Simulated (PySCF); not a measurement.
The numbers are results of M06-2X/def2-TZVP // PBE0-D3(BJ)/def2-SVP (PySCF 2.14.0), not measurements. All species are isolated molecules in the gas phase. One relaxed conformer stands for a flexible species; it need not be the lowest. Excitations are Tamm–Dancoff values on a coarser integration grid. The basis has no diffuse functions, so Rydberg states are missing or too high.

Reference species: [Al(CH3)3(NH3)] (neutral, multiplicity 1).

- HOMO–LUMO gap: 8.39 eV
- HOMO: -7.96 eV
- T1 excitation (TDA): 5.99 eV

After one change: the HOMO–LUMO gap rises by 0.67 eV; the HOMO falls by 0.15 eV; the T1 excitation (TDA) decreases by 0.28 eV.

Task: Which change was made? The new species is one of these.
A. [Al(CH3)3(S(CH3)2)]
B. [Al(CH3)3(pyridine)]
C. [Al(CH3)3(CH3OH)]
D. [Al(CH3)3(H2S)]

Result: A, [Al(CH3)3(S(CH3)2)]
